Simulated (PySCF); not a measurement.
PySCF input for C5H7FO, SMILES C=C1C[C@@](C)(F)O1, B3LYP/def2-TZVP. Geometry: B3LYP-D3(BJ)/def2-SVP. The structure was generated by enumeration; whether it is a known compound was not checked.

```python
import numpy as np
from pyscf import gto, scf, dft, lo
from pyscf.data import radii
from pyscf.prop.polarizability import rks as pol

mol = gto.M(
    atom='''
    C     2.37800891    0.28459702    0.98804214
    C     1.17741431    0.21733864    0.42241919
    C     0.27006387    1.09184349   -0.41072963
    C    -0.69745244   -0.10453970   -0.29207124
    C    -2.01605026    0.03745637    0.42048953
    F    -0.89999953   -0.73785703   -1.48976084
    O     0.27079697   -0.83102316    0.47539168
    H     2.76848404   -0.55101925    1.57142138
    H     2.98645975    1.18109193    0.86697619
    H     0.60156013    1.26930756   -1.44325412
    H    -0.06150669    2.03194471    0.05214433
    H    -1.87648885    0.54228269    1.38641465
    H    -2.43861724   -0.96248946    0.59839399
    H    -2.71817750    0.61760542   -0.19628229
    ''',
    basis='def2-TZVP',
    charge=0,
    spin=0,
    max_memory=1600,
    verbose=4,
)
mf = dft.RKS(mol, xc='b3lyp').density_fit(auxbasis='def2-universal-jkfit')
mf.grids.level = 3
mf.conv_tol = 1e-10
mf.max_cycle = 100
mf.kernel()
mf.analyze()

# [left out here: the lines that compute and print the populations, bond orders and multipoles]
```

Log of the run:

```
PySCF version 2.14.0

[INPUT] verbose = 4
[INPUT] num. atoms = 14
[INPUT] num. electrons = 54
[INPUT] charge = 0
[INPUT] spin (= nelec alpha-beta = 2S) = 0
[INPUT] symmetry False subgroup None
[INPUT] Mole.unit = angstrom
[INPUT] Symbol           X                Y                Z      unit          X                Y                Z       unit  Magmom
[INPUT]  1 C      2.378008910000   0.284597020000   0.988042140000 AA    4.493785561675   0.537810423667   1.867129044129 Bohr   0.0
[INPUT]  2 C      1.177414310000   0.217338640000   0.422419190000 AA    2.224990581044   0.410710505885   0.798256578861 Bohr   0.0
[INPUT]  3 C      0.270063870000   1.091843490000  -0.410729630000 AA    0.510346750440   2.063285166989  -0.776166511944 Bohr   0.0
[INPUT]  4 C     -0.697452440000  -0.104539700000  -0.292071240000 AA   -1.317994096510  -0.197551402144  -0.551934652462 Bohr   0.0
[INPUT]  5 C     -2.016050260000   0.037456370000   0.420489530000 AA   -3.809782844758   0.070782280920   0.794610049947 Bohr   0.0
[INPUT]  6 F     -0.899999530000  -0.737857030000  -1.489760840000 AA   -1.700752623937  -1.394347705785  -2.815239978702 Bohr   0.0
[INPUT]  7 O      0.270796970000  -0.831023160000   0.475391680000 AA    0.511732108662  -1.570406175571   0.898360077097 Bohr   0.0
[INPUT]  8 H      2.768484040000  -0.551019250000   1.571421380000 AA    5.231676615829  -1.041275471863   2.969556034486 Bohr   0.0
[INPUT]  9 H      2.986459750000   1.181091930000   0.866976190000 AA    5.643591009537   2.231940275634   1.638347555619 Bohr   0.0
[INPUT] 10 H      0.601560130000   1.269307560000  -1.443254120000 AA    1.136783893158   2.398643656240  -2.727355014950 Bohr   0.0
[INPUT] 11 H     -0.061506690000   2.031944710000   0.052144330000 AA   -0.116230798929   3.839819002159   0.098538502649 Bohr   0.0
[INPUT] 12 H     -1.876488850000   0.542282690000   1.386414650000 AA   -3.546050002300   1.024765766192   2.619943983585 Bohr   0.0
[...]
pop of  0 C 4dz^2         0.00013
pop of  0 C 4dxz          0.00013
pop of  0 C 4dx2-y2       0.00006
pop of  0 C 4f-3          0.00011
pop of  0 C 4f-2          0.00041
pop of  0 C 4f-1          0.00027
pop of  0 C 4f+0          0.00034
pop of  0 C 4f+1          0.00032
pop of  0 C 4f+2          0.00052
pop of  0 C 4f+3          0.00076
pop of  1 C 1s            1.99989
pop of  1 C 2s            0.93671
pop of  1 C 3s            0.00628
pop of  1 C 4s            0.00048
pop of  1 C 5s            0.00015
pop of  1 C 2px           0.96976
pop of  1 C 2py           0.83262
pop of  1 C 2pz           0.99602
pop of  1 C 3px           0.00433
pop of  1 C 3py           0.00696
pop of  1 C 3pz           0.00332
pop of  1 C 4px           0.00078
pop of  1 C 4py           0.00036
pop of  1 C 4pz           0.00055
pop of  1 C 3dxy          0.00132
pop of  1 C 3dyz          0.00201
pop of  1 C 3dz^2         0.00097
pop of  1 C 3dxz          0.00346
pop of  1 C 3dx2-y2       0.00306
pop of  1 C 4dxy          0.00064
pop of  1 C 4dyz          0.00029
pop of  1 C 4dz^2         0.00024
pop of  1 C 4dxz          0.00026
pop of  1 C 4dx2-y2       0.00036
pop of  1 C 4f-3          0.00029
pop of  1 C 4f-2          0.00046
pop of  1 C 4f-1          0.00022
pop of  1 C 4f+0          0.00064
pop of  1 C 4f+1          0.00050
pop of  1 C 4f+2          0.00082
pop of  1 C 4f+3          0.00071
pop of  2 C 1s            1.99988
pop of  2 C 2s            1.02834
pop of  2 C 3s            0.00277
pop of  2 C 4s            0.00093
pop of  2 C 5s            0.00005
pop of  2 C 2px           1.02611
pop of  2 C 2py           1.06242
pop of  2 C 2pz           1.11439
pop of  2 C 3px           0.00336
pop of  2 C 3py           0.00420
pop of  2 C 3pz           0.00307
pop of  2 C 4px           0.00063
pop of  2 C 4py           0.00070
pop of  2 C 4pz           0.00047
pop of  2 C 3dxy          0.00154
pop of  2 C 3dyz          0.00182
pop of  2 C 3dz^2         0.00131
pop of  2 C 3dxz          0.00121
pop of  2 C 3dx2-y2       0.00094
pop of  2 C 4dxy          0.00022
pop of  2 C 4dyz          0.00041
pop of  2 C 4dz^2         0.00023
pop of  2 C 4dxz          0.00032
pop of  2 C 4dx2-y2       0.00038
pop of  2 C 4f-3          0.00032
pop of  2 C 4f-2          0.00036
pop of  2 C 4f-1          0.00025
pop of  2 C 4f+0          0.00064
pop of  2 C 4f+1          0.00039
pop of  2 C 4f+2          0.00021
pop of  2 C 4f+3          0.00032
pop of  3 C 1s            1.99990
pop of  3 C 2s            0.93607
pop of  3 C 3s            0.00614
pop of  3 C 4s            0.00033
pop of  3 C 5s            0.00009
pop of  3 C 2px           0.93036
pop of  3 C 2py           0.85855
pop of  3 C 2pz           0.71861
pop of  3 C 3px           0.00536
pop of  3 C 3py           0.00756
pop of  3 C 3pz           0.00920
pop of  3 C 4px           0.00036
pop of  3 C 4py           0.00021
pop of  3 C 4pz           0.00049
pop of  3 C 3dxy          0.00279
pop of  3 C 3dyz          0.00232
pop of  3 C 3dz^2         0.00437
pop of  3 C 3dxz          0.00394
pop of  3 C 3dx2-y2       0.00215
pop of  3 C 4dxy          0.00043
pop of  3 C 4dyz          0.00050
pop of  3 C 4dz^2         0.00033
pop of  3 C 4dxz          0.00028
pop of  3 C 4dx2-y2       0.00037
pop of  3 C 4f-3          0.00017
pop of  3 C 4f-2          0.00036
pop of  3 C 4f-1          0.00041
pop of  3 C 4f+0          0.00040
pop of  3 C 4f+1          0.00040
pop of  3 C 4f+2          0.00052
pop of  3 C 4f+3          0.00036
pop of  4 C 1s            1.99988
pop of  4 C 2s            1.03307
pop of  4 C 3s            0.00271
pop of  4 C 4s            0.00108
pop of  4 C 5s            0.00004
pop of  4 C 2px           1.04607
pop of  4 C 2py           1.13854
pop of  4 C 2pz           1.10449
pop of  4 C 3px           0.00413
pop of  4 C 3py           0.00276
pop of  4 C 3pz           0.00425
pop of  4 C 4px           0.00053
pop of  4 C 4py           0.00032
pop of  4 C 4pz           0.00029
pop of  4 C 3dxy          0.00074
pop of  4 C 3dyz          0.00131
pop of  4 C 3dz^2         0.00099
pop of  4 C 3dxz          0.00163
pop of  4 C 3dx2-y2       0.00128
pop of  4 C 4dxy          0.00035
pop of  4 C 4dyz          0.00019
pop of  4 C 4dz^2         0.00034
pop of  4 C 4dxz          0.00023
pop of  4 C 4dx2-y2       0.00018
pop of  4 C 4f-3          0.00012
pop of  4 C 4f-2          0.00051
pop of  4 C 4f-1          0.00066
pop of  4 C 4f+0          0.00030
pop of  4 C 4f+1          0.00006
pop of  4 C 4f+2          0.00049
pop of  4 C 4f+3          0.00053
pop of  5 F 1s            1.99996
pop of  5 F 2s            1.84676
pop of  5 F 3s            0.00458
pop of  5 F 4s            0.00071
pop of  5 F 5s            0.00004
pop of  5 F 2px           1.94845
pop of  5 F 2py           1.85570
pop of  5 F 2pz           1.63948
pop of  5 F 3px           0.00401
pop of  5 F 3py           0.00255
pop of  5 F 3pz           0.00168
pop of  5 F 4px           0.00014
pop of  5 F 4py           0.00013
pop of  5 F 4pz           0.00019
pop of  5 F 3dxy          0.00038
pop of  5 F 3dyz          0.00237
pop of  5 F 3dz^2         0.00233
pop of  5 F 3dxz          0.00101
pop of  5 F 3dx2-y2       0.00040
pop of  5 F 4dxy          0.00004
pop of  5 F 4dyz          0.00026
pop of  5 F 4dz^2         0.00024
pop of  5 F 4dxz          0.00011
pop of  5 F 4dx2-y2       0.00004
pop of  5 F 4f-3          0.00000
pop of  5 F 4f-2          0.00003
pop of  5 F 4f-1          0.00013
pop of  5 F 4f+0          0.00007
pop of  5 F 4f+1          0.00004
pop of  5 F 4f+2          0.00004
pop of  5 F 4f+3          0.00001
pop of  6 O 1s            1.99994
pop of  6 O 2s            1.66192
pop of  6 O 3s            0.00469
pop of  6 O 4s            0.00074
pop of  6 O 5s            0.00004
pop of  6 O 2px           1.34858
pop of  6 O 2py           1.61627
pop of  6 O 2pz           1.70282
pop of  6 O 3px           0.00565
pop of  6 O 3py           0.00279
pop of  6 O 3pz           0.00444
pop of  6 O 4px           0.00015
pop of  6 O 4py           0.00025
pop of  6 O 4pz           0.00034
pop of  6 O 3dxy          0.00359
pop of  6 O 3dyz          0.00358
pop of  6 O 3dz^2         0.00222
pop of  6 O 3dxz          0.00120
pop of  6 O 3dx2-y2       0.00173
pop of  6 O 4dxy          0.00014
pop of  6 O 4dyz          0.00027
pop of  6 O 4dz^2         0.00022
pop of  6 O 4dxz          0.00011
pop of  6 O 4dx2-y2       0.00013
pop of  6 O 4f-3          0.00011
pop of  6 O 4f-2          0.00011
pop of  6 O 4f-1          0.00009
pop of  6 O 4f+0          0.00012
pop of  6 O 4f+1          0.00012
pop of  6 O 4f+2          0.00005
pop of  6 O 4f+3          0.00006
pop of  7 H 1s            0.85960
pop of  7 H 2s            0.00554
pop of  7 H 3s            0.00273
pop of  7 H 2px           0.00018
pop of  7 H 2py           0.00048
pop of  7 H 2pz           0.00040
pop of  8 H 1s            0.86219
pop of  8 H 2s            0.00484
pop of  8 H 3s            0.00259
pop of  8 H 2px           0.00036
pop of  8 H 2py           0.00054
pop of  8 H 2pz           0.00025
pop of  9 H 1s            0.85374
pop of  9 H 2s            0.00514
pop of  9 H 3s            0.00284
pop of  9 H 2px           0.00016
pop of  9 H 2py           0.00010
pop of  9 H 2pz           0.00062
pop of  10 H 1s           0.86551
pop of  10 H 2s           0.00426
pop of  10 H 3s           0.00265
pop of  10 H 2px          0.00012
pop of  10 H 2py          0.00058
pop of  10 H 2pz          0.00018
pop of  11 H 1s           0.86845
pop of  11 H 2s           0.00412
pop of  11 H 3s           0.00254
pop of  11 H 2px          0.00003
pop of  11 H 2py          0.00014
pop of  11 H 2pz          0.00065
pop of  12 H 1s           0.86125
pop of  12 H 2s           0.00517
pop of  12 H 3s           0.00271
pop of  12 H 2px          0.00015
pop of  12 H 2py          0.00055
pop of  12 H 2pz          0.00004
pop of  13 H 1s           0.86796
pop of  13 H 2s           0.00438
pop of  13 H 3s           0.00255
pop of  13 H 2px          0.00040
pop of  13 H 2py          0.00019
pop of  13 H 2pz          0.00022
 [note: PySCF takes these on meta-Lowdin orbitals]
 ** Mulliken atomic charges  **
charge of    0C =     -0.35451
charge of    1C =      0.22552
charge of    2C =     -0.25818
charge of    3C =      0.50670
charge of    4C =     -0.34807
charge of    5F =     -0.31189
charge of    6O =     -0.36249
charge of    7H =      0.13107
charge of    8H =      0.12924
charge of    9H =      0.13740
charge of   10H =      0.12670
charge of   11H =      0.12407
charge of   12H =      0.13013
charge of   13H =      0.12431
Dipole moment(X, Y, Z, Debye): -0.85772,  2.25803,  0.48855
Mulliken charges [-0.3505  0.1913 -0.2049  0.3775 -0.3534 -0.2147 -0.2843  0.1237  0.1204
  0.118   0.1141  0.118   0.1258  0.1191] spin [0. 0. 0. 0. 0. 0. 0. 0. 0. 0. 0. 0. 0. 0.]
lowdin charges [-0.233  -0.2803 -0.155  -0.4486 -0.2565  0.1493  0.2699  0.1311  0.1308
  0.1478  0.1423  0.1338  0.1359  0.1324] spin [0. 0. 0. 0. 0. 0. 0. 0. 0. 0. 0. 0. 0. 0.]
meta_lowdin charges [-0.3545  0.2255 -0.2582  0.5067 -0.3481 -0.3119 -0.3625  0.1311  0.1292
  0.1374  0.1267  0.1241  0.1301  0.1243] spin [0. 0. 0. 0. 0. 0. 0. 0. 0. 0. 0. 0. 0. 0.]
IAO charges [-0.408   0.2288 -0.3177  0.5168 -0.4339 -0.3209 -0.3753  0.1607  0.1579
  0.1681  0.1556  0.1531  0.1612  0.1537] spin [0. 0. 0. 0. 0. 0. 0. 0. 0. 0. 0. 0. 0. 0.]
bond order C1-C2: Mayer 1.797, Wiberg (Lowdin) 2.107
bond order C1-C3: Mayer 0.022, Wiberg (Lowdin) 0.176
bond order C2-C3: Mayer 1.027, Wiberg (Lowdin) 1.137
bond order C2-C4: Mayer -0.008, Wiberg (Lowdin) 0.357
bond order C3-C4: Mayer 0.974, Wiberg (Lowdin) 1.088
bond order C3-C5: Mayer 0.003, Wiberg (Lowdin) 0.114
bond order C4-C5: Mayer 0.963, Wiberg (Lowdin) 1.249
bond order C4-F6: Mayer 1.075, Wiberg (Lowdin) 1.649
bond order C5-F6: Mayer -0.019, Wiberg (Lowdin) 0.113
bond order C1-O7: Mayer 0.058, Wiberg (Lowdin) 0.191
bond order C2-O7: Mayer 1.061, Wiberg (Lowdin) 1.461
bond order C3-O7: Mayer -0.031, Wiberg (Lowdin) 0.203
bond order C4-O7: Mayer 0.989, Wiberg (Lowdin) 1.341
bond order C5-O7: Mayer 0.002, Wiberg (Lowdin) 0.106
bond order C1-H8: Mayer 0.960, Wiberg (Lowdin) 0.883
bond order C2-H8: Mayer 0.002, Wiberg (Lowdin) 0.127
bond order C1-H9: Mayer 0.962, Wiberg (Lowdin) 0.882
bond order C2-H9: Mayer 0.001, Wiberg (Lowdin) 0.128
bond order C3-H10: Mayer 0.928, Wiberg (Lowdin) 0.851
bond order C3-H11: Mayer 0.932, Wiberg (Lowdin) 0.857
bond order C5-H12: Mayer 0.961, Wiberg (Lowdin) 0.891
bond order C5-H13: Mayer 0.971, Wiberg (Lowdin) 0.889
bond order C5-H14: Mayer 0.967, Wiberg (Lowdin) 0.892
dipole / D [-0.8577  2.258   0.4885] traceless quadrupole (Buckingham) / D A [[ 3.5864  0.2438 -1.7877]
 [ 0.2438  0.125  -2.5155]
 [-1.7877 -2.5155 -3.7114]]
ESP charges [-0.8411  0.5325 -0.5316  0.7544 -0.672  -0.2858 -0.4073  0.2842  0.265
  0.1744  0.1681  0.1789  0.2016  0.1787]
Isotropic polarizability 63.3354566161
Polarizability anisotropy 25.6794516035
```

The calculation finished and met its thresholds.
